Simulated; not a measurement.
Reactions of `N=CC[SiH2][SiH3]`.

Program: an electronic-structure code. Geometries: PBE0-D4/def2-TZVP. ΔE: electronic, gas phase. CCSD(T)/CBS is the MP2 limit (def2-TZVPP, def2-QZVPP) plus CCSD(T) − MP2 in def2-TZVPP, frozen cores. This one scheme is used for every species. DFT in def2-TZVPP. Each species was taken in one conformer, which may not be the lowest.

```csv
reaction,ωB97M-V (kcal/mol),ωB97X-V (kcal/mol)
`N=CC[SiH2][SiH3]` → `N=CC[SiH3]` + `[SiH2]`,54.9,59.5
`N=CC[SiH2][SiH3]` + `O[SiH3]` → `O[SiH2][SiH3]` + `N=CC[SiH3]`,1.8,1.7
`N=CC[SiH2][SiH3]` + `[CH3][AlH][OH]` → `[CH3][AlH][O][SiH2][SiH3]` + `CC=N`,-25.2,-25.6
`N=CC[SiH2][SiH3]` + `C=C(F)[SiH3]` → `C=C([SiH3])[SiH2][SiH3]` + `N=CCF`,1.2,1.1
`N=CC[SiH2][SiH3]` + `BN[SiH2]F` → `BN([SiH3])[SiH2]F` + `N=CC[SiH3]`,-9.4,-8.1
`N=CC[SiH2][SiH3]` + `O=CO` → `O=CO[SiH2][SiH3]` + `CC=N`,-19.3,-19.4
`N=CC[SiH2][SiH3]` + `O[SiH3]` → `[SiH3]O[SiH2][SiH3]` + `CC=N`,-24.1,-24.5
`N=CC[SiH2][SiH3]` + HCl → `[SiH3][SiH2]CCl` + `C=N`,13.2,13.1
`N=CC[SiH2][SiH3]` + H₂S → `[SiH3][SiH2]S` + `CC=N`,-13.9,-14.1
`N=CC[SiH2][SiH3]` + H–F → `N=CCF` + `[SiH3][SiH3]`,18.0,16.6
```

(1) Give the CCSD(T)/CBS values in the same order. (Estimate.)

Largest T1 diagnostic: 0.016, for `O=CO`.

## Answers

(1) The calculation gave: 56.8, 2.0, -25.3, 0.1, -9.1, -19.5, -24.3, 13.2, -14.1, 20.9 kcal/mol.

Wall-clock times of runs on species here (2 to 15 atoms): PBE0-D4/def2-TZVPP single point (23 runs), 0.15 to 6 s each on 2 to 4 threads, plus one NVIDIA H100 GPU for one of the runs; PBE0-D4/def2-TZVP vibrational analysis (18 runs), 0.9 s to 2.7 min each on 2 to 4 threads. They ran on various AMD EPYC, Arm Neoverse and Intel Xeon processors (where recorded). Some hosts and some GPUs were shared, and the program was a development build.
